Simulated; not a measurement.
A geometry optimisation was started from the structure below. Diboron tetrafluoride (intended: SMILES FB(F)B(F)F), flat 2D drawing taken as the geometry.

```xyz
6

F     -1.3965     1.2094     0.0000
B     -0.6982     0.0000     0.0000
F     -1.3965    -1.2094     0.0000
B      0.6982     0.0000     0.0000
F      1.3965    -1.2094     0.0000
F      1.3965     1.2094     0.0000
```
Charge 0, spin multiplicity 1.

**Question.** Describe the outcome of relaxing it with B3LYP (VWN5)/def2-TZVP, restricted.

**Answer.** After 6 energy evaluations the energy has fallen by 197.2 kJ/mol and the intended bonds are there. The end point (D2h): very flat minimum (lowest mode 2i cm⁻¹; its symmetry is not resolved).

Final geometry:
```xyz
6

F     -1.5518     1.1270     0.0000
B     -0.8640     0.0000     0.0000
F     -1.5518    -1.1270     0.0000
B      0.8640     0.0000     0.0000
F      1.5518    -1.1270     0.0000
F      1.5518     1.1270     0.0000
```

Bonds are judged by distance (1.2 times the sum of covalent radii, 1.32 for bridging hydrogen, 1.5 where pieces are held stiffly; atoms across a flat four-ring of two O, N, S or halogen bridges, and doubly bridged s-block atoms, are not joined).
